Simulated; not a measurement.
Reaction (ligand exchange at the Sb–F bond): `[F][Sb]([SiH3])[Cl]` + ethanol → `CC[O][Sb]([SiH3])[Cl]` + H–F

Gas-phase electronic energies from the program, PBE0-D4/def2-TZVP geometries. CBS: MP2 limit from def2 TZ/QZ plus the TZ coupled-cluster correction, frozen cores. This one scheme is used for every species. DFT in def2-TZVPP. HSE06 is defined as in plane-wave codes. def2 core potentials past Kr. For Sb outer-core shells are correlated without core-valence functions, which leaves a few kJ/mol of doubt a bond. One conformer a species, not always the lowest.

| species | HSE06-D4 energy (Eh) |
| --- | --- |
| `[F][Sb]([SiH3])[Cl]` | -1091.35105 |
| `CCO` | -154.91824 |
| `CC[O][Sb]([SiH3])[Cl]` | -1145.87068 |
| H–F | -100.39003 |

(1) Work out ΔE.

Largest T1 diagnostic among the species: 0.014.

Results:

(1) ΔE = (-1145.87068) + (-100.39003) − (-1091.35105) − (-154.91824) = 0.00858 Eh = +22.5 kJ/mol. CCSD(T)/CBS gives +14.0 kJ/mol.

Leaving LDA and LC-ωPBE aside and taking each functional with its dispersion term where it has one, the values, not all of them listed here, spread over 13.2 kJ/mol, from PBE-QIDH to B97M-V. LDA lies −12.1 kJ/mol from PBE without D4. The D4 term adds −15.3 kJ/mol with B3LYP and −9.0 kJ/mol with PBE0; it sums over pairs of atoms, weighted by their polarisabilities, and B3LYP, whose exchange is more repulsive, gets the larger term. At CCSD(T), def2-SVP lies +3.3 kJ/mol from the extrapolated value and def2-TZVPP −2.4 kJ/mol.

B3LYP here is the variant with VWN-RPA as its local correlation; programs differ in this.

Wall-clock times of runs on species here (2 to 14 atoms): CCSD(T)/def2-SVP single point (4 runs), 0.15 to 3 s each on 2 to 4 threads, plus one NVIDIA H100 GPU for one of the runs; PBE0-D4/def2-TZVP vibrational analysis (4 runs), 1.2 s to 1.8 min each on 2 to 4 threads, plus one NVIDIA H100 GPU for one of the runs. They ran on AMD EPYC 7B13 or AMD EPYC 7R13 (where recorded). Some hosts and some GPUs were shared, and the program was a development build.
